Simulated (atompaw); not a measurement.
**PBE PAW (atompaw) dataset for tungsten, scalar-relativistic all-electron reference.**

atompaw 4.2.0.5 input, output lines left out:

```
W 74
GGA-PBE scalarrelativistic loggrid 2001 logderivrange -8 5 326
6 6 5 4 0 0
6 0 1.5
6 1 0
5 2 4.5
0 0 0
c
c
c
c
v
v
c
c
c
v
v
c
c
v
v
3
1.75 1.60 1.55 1.55
n
n
y
0.15
n
y
-1.85
n
custom rrkj gramschmidtortho sinc
4 0.5 ultrasoft
1.15
1.50
1.75
1.75
1.75
1.75
1.20
1.20
```

**Question.** Is a potential produced?

**Answer.** No. atompaw 4.2.0.5 stopped with "atompaw: The overlap operator has at least one negative eigenvalue!": the overlap operator built from these waves and projectors is not positive definite.

Timing: the atompaw run behind this lasted 8.8 s of wall time on one thread (processor not recorded).
